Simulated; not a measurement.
A structure relaxed at B3LYP-D4/def2-SVP, charge 0, singlet:

Cartesian coordinates in Å:
```
Cd 0.0017 -0.0031 -0.0041
O 1.0389 1.4497 -0.8512
C 2.3687 1.7430 -0.5224
H 2.5171 2.0327 0.5397
H 2.7000 2.6052 -1.1331
H 3.0775 0.9143 -0.7345
O -1.0355 -1.4562 0.8429
C -2.3691 -1.7422 0.5234
H -3.0709 -0.9062 0.7298
H -2.7043 -2.5954 1.1445
H -2.5240 -2.0417 -0.5350
```

(1) Give its formula, name or SMILES and point group.

(2) Summarise the bond lengths by kind (pairs closer than 1.2 times the sum of covalent radii, bridged metal pairs left out).

Results:

(1) Cd(OMe)2 (C₂H₆CdO₂). Point group C2h (tolerance 0.1 Å).

(2) 2 × Cd–O 1.98 Å; 2 × C–O 1.40 Å; 6 × C–H 1.11 Å. The metal has 2 neighbours: O 1.98 Å, O 1.98 Å.

In the def2 sets Cd takes a core potential; there is no spin–orbit coupling.

Cost: the B3LYP-D4/def2-SVP relaxation behind this (11 atoms in its input) took 6 s on 4 threads of Arm Neoverse V1. The host was shared, and the program was a development build.
